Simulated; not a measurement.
Ra67+, configuration [Ar] 3d3.

Method: Dirac Kohn-Sham, exchange-only PBE, spin-unpolarised, spherical densities, finite nucleus; open shells fill j = l - 1/2 first; Fermi nuclear charge, rms radius 5.7211 fm; computed with a radial shooting solver on a logarithmic mesh with Libxc functionals.

Energy parts (Ry):
| part | energy |
|---|---|
| total | -40300.6744 |
| kinetic | 49844.9403 |
| electron-nucleus | -94261.3967 |
| Hartree | 4611.1943 |
| exchange | -495.4123 |

Orbitals (lengths in bohr, moments of r in powers of bohr; r(90%) holds 90 % of the orbital's charge):
orbital  occ.  eigenvalue (Ry)  r(90%)
1s1/2       2        -8018.309  0.0269
2s1/2       2        -1774.098  0.0947
2p1/2       2        -1726.209  0.0823
2p3/2       4        -1497.472  0.0947
3s1/2       2        -679.5309   0.220
3p1/2       2        -660.2981   0.211
3p3/2       4        -601.6506   0.231
3d3/2       3        -574.5368   0.203
3d5/2       0        -561.7156   0.209
4s1/2       0        -352.2929   0.405
4p1/2       0        -343.8860   0.400
4p3/2       0        -321.6682   0.427

The highest occupied level is 3d3/2 at -7817.0 eV. For comparison, the ionisation energy in NIST's Atomic Spectra Database is 7890 eV (theoretical). In exact Kohn-Sham theory the highest level is minus the ionisation energy, but local and semilocal functionals leave it too shallow, through self-interaction and a potential that decays too fast; potentials with the right tail come closer.

Beside tabulated values, note that spin-unpolarised runs miss the spin-polarisation part of the exchange energy of open shells.

Cost: the run behind this took 0.06 s of wall time on one thread (processor not recorded).
